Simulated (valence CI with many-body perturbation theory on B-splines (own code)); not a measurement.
## E1 transitions of Mt103+

Computed by relativistic CI+MBPT: four valence electrons over a frozen Dirac-Fock core [He], a basis of 11 s, 11 p, 10 d, 8 f, 5 g, 2 h functions for each j, with the one-electron correlation potential Σ1 (screened to all orders), the two-electron term Σ2, the three-electron term Σ3, Breit, model QED; selected single and double excitations, second order for the rest, scaled by the run's own slope (own B-spline code, finite nucleus).

The last digits are not significant, and no measured levels were compared; by estimate large intervals hold to a few tenths of a per cent, small ones and those within an open d or f shell to about a per cent. Among the levels kept, up to 1400 cm⁻¹ of a level comes from second order outside the variational space, and about a tenth of that is noise between levels of different J, which matters for small intervals.

Lines 151 to 200 of 600 in falling wavelength, among levels below 337370 × 10³ cm⁻¹, chosen from the strongest by gf and those to the six lowest levels. Wavelengths and rates use the calculated energies. Electric multipoles are in the length gauge with retardation, E1 and E2 with the static RPA response of the core. Weak lines are less certain than strong ones. Lines between different terms over intervals too small for the method are left out, as are lines whose strength nearly cancels. Where a level lies close to another of its J and parity, the split of strength between their lines is uncertain. The highest levels of a list are the least certain.

Levels are named by their leading jj configuration (3d3/2^4 stands for four electrons in 3d with j = 3/2), which in mixed levels can hold well under half, so a name can repeat and another be missing. Letters in brackets count levels of one name in rising energy.

| λ vac (Å) | Upper | Lower | A (s⁻¹) | log gf | Branch % |
| --- | --- | --- | --- | --- | --- |
| 4.098 | (2s 2p1/2 2p3/2 3p3/2) J=2 [d] | (2s 2p1/2 2p3/2 3s) J=1 [c] | 6.71e+12 | -1.07 | 0.4 |
| 4.097 | (2s^2 2p1/2 3d3/2) J=1 | (2s^2 2p1/2 3p1/2) J=1 | 2.62e+13 | -0.70 | 0.2 |
| 4.097 | (2s 2p1/2 2p3/2 3p3/2) J=1 [b] | (2s 2p1/2 2p3/2 3s) J=2 [b] | 8.05e+13 | -0.22 | 4.4 |
| 4.092 | (2s 2p1/2 2p3/2 3p3/2) J=2 [d] | (2s 2p1/2 2p3/2 3s) J=2 [c] | 3.92e+13 | -0.31 | 2.4 |
| 4.091 | (2s 2p1/2 2p3/2 3p3/2) J=2 [a] | (2s 2p1/2 2p3/2 3s) J=3 | 5.56e+12 | -1.16 | 0.6 |
| 4.090 | (2s 2p1/2 2p3/2 3d3/2) J=2 [b] | (2s 2p1/2 2p3/2 3p1/2) J=3 | 1.76e+13 | -0.66 | 0.2 |
| 4.090 | (2s 2p1/2 2p3/2 3d3/2) J=2 [d] | (2s 2p1/2 2p3/2 3p1/2) J=1 [b] | 1.04e+13 | -0.88 | 0.1 |
| 4.089 | (2s 2p1/2 2p3/2 3d3/2) J=1 [d] | (2s 2p1/2 2p3/2 3p1/2) J=1 [b] | 2.64e+13 | -0.70 | 0.2 |
| 4.088 | (2s 2p1/2 2p3/2 3d3/2) J=2 [d] | (2s 2p1/2 2p3/2 3p1/2) J=2 [c] | 1.50e+13 | -0.73 | 0.1 |
| 4.088 | (2s 2p1/2 2p3/2 3d3/2) J=1 [d] | (2s 2p1/2 2p3/2 3p1/2) J=2 [c] | 1.15e+13 | -1.06 | 0.1 |
| 4.087 | (2s 2p1/2 2p3/2 3p3/2) J=1 [c] | (2s 2p1/2 2p3/2 3s) J=1 [c] | 4.28e+13 | -0.49 | 2.6 |
| 4.086 | (2s 2p1/2 2p3/2 3p3/2) J=2 [b] | (2s 2p1/2 2p3/2 3s) J=1 [a] | 1.14e+13 | -0.85 | 1.1 |
| 4.081 | (2s^2 2p1/2 3p3/2) J=2 | (2s^2 2p1/2 3s) J=1 | 1.08e+14 | 0.13 | 76.3 |
| 4.081 | (2s 2p1/2 2p3/2 3p3/2) J=1 [c] | (2s 2p1/2 2p3/2 3s) J=2 [c] | 6.58e+12 | -1.31 | 0.4 |
| 4.079 | (2s 2p1/2 2p3/2 3p3/2) J=0 [a] | (2s 2p1/2 2p3/2 3s) J=1 [a] | 8.65e+13 | -0.67 | 5.8 |
| 4.076 | (2s^2 2p1/2 3p3/2) J=1 | (2s^2 2p1/2 3s) J=1 | 3.65e+13 | -0.56 | 28.2 |
| 4.076 | (2s 2p1/2^2 3p3/2) J=2 | (2s 2p1/2^2 3s) J=1 | 1.08e+14 | 0.13 | 61.3 |
| 4.075 | (2s 2p1/2 2p3/2 3p3/2) J=1 [a] | (2s 2p1/2 2p3/2 3s) J=2 [a] | 1.95e+13 | -0.84 | 1.9 |
| 4.074 | (2s^2 2p1/2 3p3/2) J=1 | (2s^2 2p1/2 3s) J=0 | 7.25e+13 | -0.27 | 56.0 |
| 4.074 | (2s 2p1/2 2p3/2 3d3/2) J=3 [c] | (2s 2p1/2 2p3/2 3p1/2) J=2 [b] | 3.55e+12 | -1.21 | 0.2 |
| 4.074 | (2s 2p1/2 2p3/2 3p3/2) J=1 [d] | (2s 2p1/2 2p3/2 3s) J=2 [c] | 5.82e+12 | -1.36 | 0.6 |
| 4.074 | (2s 2p1/2 2p3/2 3d3/2) J=2 [c] | (2s 2p1/2 2p3/2 3p1/2) J=2 [b] | 2.13e+12 | -1.58 | 0.1 |
| 4.072 | (2s 2p1/2 2p3/2 3d3/2) J=0 [b] | (2s 2p1/2 2p3/2 3p1/2) J=1 [b] | 2.84e+13 | -1.15 | 0.2 |
| 4.062 | (2s 2p1/2 2p3/2 3p3/2) J=0 [b] | (2s 2p1/2 2p3/2 3s) J=1 [b] | 8.57e+13 | -0.67 | 8.2 |
| 4.061 | (2s 2p1/2 2p3/2 3d3/2) J=2 [b] | (2s 2p1/2 2p3/2 3p1/2) J=2 [a] | 9.02e+12 | -0.95 | 0.1 |
| 4.061 | (2s 2p1/2 2p3/2 3p3/2) J=2 [d] | (2s 2p1/2 2p3/2 3s) J=1 [b] | 6.12e+13 | -0.12 | 3.8 |
| 4.057 | (2s 2p1/2 2p3/2 3p3/2) J=2 [b] | (2s 2p1/2 2p3/2 3s) J=3 | 1.86e+13 | -0.64 | 1.8 |
| 4.057 | (2s 2p1/2 2p3/2 3p3/2) J=1 [c] | (2s 2p1/2 2p3/2 3s) J=0 | 4.97e+13 | -0.43 | 3.0 |
| 4.055 | (2s 2p1/2^2 3p3/2) J=1 | (2s 2p1/2^2 3s) J=1 | 3.71e+13 | -0.56 | 2.4 |
| 4.055 | (2s^2 2p3/2 3p3/2) J=2 | (2s^2 2p3/2 3s) J=1 | 5.55e+13 | -0.16 | 32.3 |
| 4.051 | (2s 2p1/2 2p3/2 3p3/2) J=1 [c] | (2s 2p1/2 2p3/2 3s) J=1 [b] | 9.38e+12 | -1.16 | 0.6 |
| 4.050 | (2s 2p1/2 2p3/2 3p3/2) J=1 [d] | (2s 2p1/2 2p3/2 3s) J=0 | 1.89e+13 | -0.86 | 1.9 |
| 4.045 | (2s 2p1/2 2p3/2 3p3/2) J=2 [a] | (2s 2p1/2 2p3/2 3s) J=2 [a] | 3.11e+13 | -0.42 | 3.3 |
| 4.044 | (2s 2p1/2 2p3/2 3p3/2) J=1 [d] | (2s 2p1/2 2p3/2 3s) J=1 [b] | 6.83e+13 | -0.30 | 6.7 |
| 4.037 | (2s 2p1/2 2p3/2 3d3/2) J=1 [b] | (2s 2p1/2 2p3/2 3p1/2) J=2 [a] | 1.85e+13 | -0.87 | 0.2 |
| 4.035 | (2s 2p1/2 2p3/2 3p3/2) J=3 [b] | (2s 2p1/2 2p3/2 3s) J=3 | 6.02e+13 | 0.01 | 6.8 |
| 4.032 | (2s^2 2p3/2 3p3/2) J=2 | (2s^2 2p3/2 3s) J=2 | 5.55e+13 | -0.17 | 32.3 |
| 4.013 | (2s 2p1/2 2p3/2 3p3/2) J=2 [b] | (2s 2p1/2 2p3/2 3s) J=2 [a] | 2.54e+13 | -0.51 | 2.5 |
| 3.989 | (2s^2 2p3/2 3p3/2) J=0 | (2s^2 2p3/2 3s) J=1 | 1.16e+14 | -0.56 | 57.9 |
| 3.965 | (2s 2p1/2 2p3/2 3p3/2) J=3 [c] | (2s 2p1/2 2p3/2 3s) J=2 [b] | 1.41e+13 | -0.63 | 0.9 |
| 3.916 | (2s 2p1/2 2p3/2 3p3/2) J=2 [c] | (2s 2p1/2 2p3/2 3s) J=1 [a] | 7.79e+12 | -1.05 | 0.4 |
| 3.907 | (2s 2p1/2 2p3/2 3p3/2) J=1 [d] | (2s 2p1/2 2p3/2 3s) J=2 [b] | 1.73e+13 | -0.92 | 1.7 |
| 3.883 | (2s 2p1/2 2p3/2 3p3/2) J=0 [b] | (2s 2p1/2 2p3/2 3s) J=1 [a] | 1.61e+13 | -1.44 | 1.6 |
| 3.872 | (2s 2p1/2 2p3/2 3p3/2) J=1 [a] | (2s^2 2p3/2 3p1/2) J=1 | 3.01e+12 | -1.69 | 0.3 |
| 3.793 | (2s 2p1/2 2p3/2 3p3/2) J=3 [b] | (2s^2 2p3/2 3p1/2) J=2 | 1.51e+12 | -1.64 | 0.2 |
| 3.044 | (2s^2 2p3/2 3d5/2) J=1 | (2s^2 2p1/2 4p1/2) J=0 | 6.76e+12 | -1.55 | 0.1 |
| 3.042 | (2s^2 2p1/2 5s) J=1 | (2s^2 2p1/2 4p1/2) J=0 | 6.71e+12 | -1.55 | 0.2 |
| 3.019 | (2s^2 2p3/2 3d5/2) J=1 | (2s^2 2p1/2 4p1/2) J=1 | 1.16e+13 | -1.32 | 0.2 |
| 3.019 | (2s^2 2p1/2 5s) J=0 | (2s^2 2p1/2 4p1/2) J=1 | 3.84e+13 | -1.28 | 5.4 |
| 3.018 | (2s^2 2p1/2 5s) J=1 | (2s^2 2p1/2 4p1/2) J=1 | 1.38e+13 | -1.25 | 0.3 |

The run behind this took 1.7 min of wall time on one thread of Arm Neoverse V1. The host was shared with other jobs, which can slow a run.
